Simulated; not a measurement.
CH$_{8}$AlNO$_{3}$, singlet: at the start structure of a reaction step.

The input file, in.yaml:

```yaml
crystal:
  periodic: [false, false, false]
  atoms:
    - {symbol: Al, position_ang: [-0.261547, -0.870856, -0.565031]}
    - {symbol: O, position_ang: [0.494813, -1.178522, -2.082079]}
    - {symbol: O, position_ang: [0.285884, -1.804221, 0.777744]}
    - {symbol: O, position_ang: [-1.919044, -0.398114, -0.569575]}
    - {symbol: H, position_ang: [1.562222, 0.828448, -0.285639]}
    - {symbol: N, position_ang: [0.561379, 0.903868, -0.131696]}
    - {symbol: C, position_ang: [0.275305, 1.360791, 1.237522]}
    - {symbol: H, position_ang: [-0.028146, -1.313928, -2.869106]}
    - {symbol: H, position_ang: [0.810006, -2.587973, 0.626209]}
    - {symbol: H, position_ang: [-2.568200, -0.886074, -0.068020]}
    - {symbol: H, position_ang: [0.215076, 1.575046, -0.810585]}
    - {symbol: H, position_ang: [-0.804499, 1.451067, 1.347995]}
    - {symbol: H, position_ang: [0.748062, 2.319644, 1.459426]}
    - {symbol: H, position_ang: [0.628591, 0.600923, 1.933033]}
basis:
  gaussian: {orbitals: def2-TZVPP}
hamiltonian: {xc: {name: B97M-V}}
```

Run by:

```bash
dft run in.yaml --threads 8 --pin off --events-out ev --progress --plain --max-ram 19148MiB
```

What the program printed:

```
Functional definition: B97M-V
  name "B97M-V"
  cite "Mardirossian & Head-Gordon, J. Chem. Phys. 142, 074111 (2015) doi:10.1063/1.4907719"
  cite "Becke, J. Chem. Phys. 107, 8554 (1997) doi:10.1063/1.475007"
  cite "Vydrov & Van Voorhis, J. Chem. Phys. 133, 244103 (2010) doi:10.1063/1.3521275"
  # Of w^i u^j: cxij and so on, Table III.
  parameter cx00 = 1.000
  parameter cx01 = 1.308
  parameter cx02 = 1.901
  parameter cx10 = 0.416
  parameter cx11 = 3.070
  parameter css00 = 1.000
  parameter css02 = -1.855
  parameter css10 = -5.668
  parameter css32 = -20.497
  parameter css42 = -20.364
  parameter cos00 = 1.000
  parameter cos01 = 1.573
  parameter cos03 = -6.298
  parameter cos10 = 2.535
  parameter cos32 = -6.427
  parameter b = 6.0
  parameter c = 0.01
  gx(w, u) = cx00 + cx01*u + cx02*u^2 + (cx10 + cx11*u)*w
  gss(w, u) = css00 + css02*u^2 + css10*w + (css32*w^3 + css42*w^4)*u^2
  gos(w, u) = cos00 + cos01*u + cos03*u^3 + cos10*w + cos32*w^3*u^2
  exchange = spin_sum(e_x_unif_s*gx(b97_w, b97_u_x))
  correlation = spin_sum(e_c_pw_mod_same_spin*gss(b97_w, b97_u_same))
      + integral(e_c_pw_mod_opposite_spin*gos(b97_w_opposite, b97_u_opposite)) + vv10(b, c)
1529 factors; their error is unknown
mean field evaluation 1: about -15379.2230 eV, gradient 1.1e2 eV
mean field evaluation 2: about -15319.3697 eV, gradient 2.0e2 eV
mean field evaluation 4: about -15401.4555 eV, gradient 1.4e1 eV
mean field evaluation 8: about -15401.8381 eV, gradient 4.0e-1 eV
mean field evaluation 16: about -15401.8159 eV, gradient 2.3e-3 eV
mean field -15401.81588968 eV, -566.0062942199 hartree, gradient 2.4e-5 eV, S^2 0.000000; 0 other end points of the search recorded, 0 dependent functions left out
reference -15401.81596254 eV, -566.0062968975 hartree; 29, 29 occupied and 280, 280 virtual orbitals, 1529 factors
Total energy: -15401.81596254 eV, -566.0062968975 hartree
```

The run took 9.5 s on 8 CPU threads of an Intel Xeon (shared host), with 0.6 GiB of host memory at its peak.
